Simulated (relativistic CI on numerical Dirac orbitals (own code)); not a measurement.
## What each ingredient does to the levels of Rf XCIX

Base calculation: Dirac-Coulomb-Breit CI, KLI orbitals optimised for each configuration, model QED, unscaled Slater integrals.

CI space (outside the closed core 1s2): 2s2 2p2, 2s 2p3, 2p4, 2s2 2p 3s, 2s2 2p 3p, 2s2 2p 3d, 2p3 3s, 2p3 3p, 2p3 3d, 2s 2p2 3s, 2s 2p2 3p, 2s2 2p 4s, 2s 2p2 3d, 2s2 2p 4p, 2s2 2p 4d, 2s2 2p 4f, 2s2 3s2, 2s2 3s 3p, 2s2 3s 3d, 2s2 2p 5s, 2s2 3p2, 2s2 2p 5p, 2s2 2p 5d, 2s2 2p 5f, 2s2 2p 5g, 2s2 3p 3d, 2s 2p2 4s, 2s 2p 3s2, 2s2 3d2, 2s 2p2 4p, 2s 2p2 4d, 2s 2p 3s 3p, 2s 2p2 4f, 2s 2p 3s 3d, 2s 2p 3p2, 2s 2p 3p 3d. Levels of other configurations are missing.

The lowest level and the first level of each name with at least 55 % of one term (blank where a level has no safe partner in the second run):

| Level | Base (eV) | Shift (eV) |
| --- | --- | --- |
| 2s2 2p2 3P_0 | 0.0 | 0.0 |
| 2s2 2p2 3P_1 | 7472.6 | +3.9 |
| 2s2 2p2 1D_2 | 7485.4 | +3.9 |
| 2s2 2p2 3P_2 | 15046.5 | +8.7 |
| 2s2 2p2 1S_0 | 15153.4 | +8.7 |
| 2s 2p3 3D°_3 | 15503.3 | +64.7 |
| 2s 2p3 3P°_0 | 15636.0 | +64.8 |
| 2s 2p3 1D°_2 | 15670.6 | +64.9 |
| 2s 2p3 3P°_1 | 15678.4 | +64.8 |
| 2p4 3P_2 | 16245.1 | +121.0 |
| 2p4 1S_0 | 16354.0 | +121.1 |
| 2p4 3P_1 | 23777.7 | +126.0 |
| 2p4 1D_2 | 23790.6 | +126.0 |
| 2s2 2p 3s 3P°_0 | 24570.9 | -1.2 |
| 2s2 2p 3s 3P°_1 | 24573.5 | -1.3 |
| 2s2 2p 3p 3D_1 | 24717.8 | +15.6 |
| 2s2 2p 3p 3P_0 | 24819.0 | +15.9 |
| 2s 2p2 3s 3P_0 | 25161.4 | +54.8 |
| 2s2 2p 3d 3F°_2 | 27063.9 | +20.7 |
| 2p4 3P_0 | 31429.8 | +130.2 |
| 2s2 2p 3s 3P°_2 | 32180.8 | +3.9 |
| 2s2 2p 3s 1P°_1 | 32196.3 | +3.8 |

At this charge energies of transitions that change n are usually good to better than 1 %, and those within a shell (Δn = 0) to a few per cent.

(1) One thing was changed in a second run, which moved the levels as shown. Which?
A. QED terms removed
B. P86 correlation estimate
C. Breit term removed
D. configuration mixing switched off

Results:

(1) A. QED terms removed. QED shifts follow the density of s (and p1/2) electrons at the nucleus, so configurations move by their count of such electrons; where none moves, the smaller shifts of p3/2 electrons and of j = l + 1/2 against j = l − 1/2 set the pattern.

LS names give the leading component of a level, which can be under half, so a name can repeat, a term be missing and a line seem to break the LS rules.

Timing: of two timed runs behind this, the shorter needed 1.7 s of wall time and the longer 7.6 s, on one thread (processor not recorded).
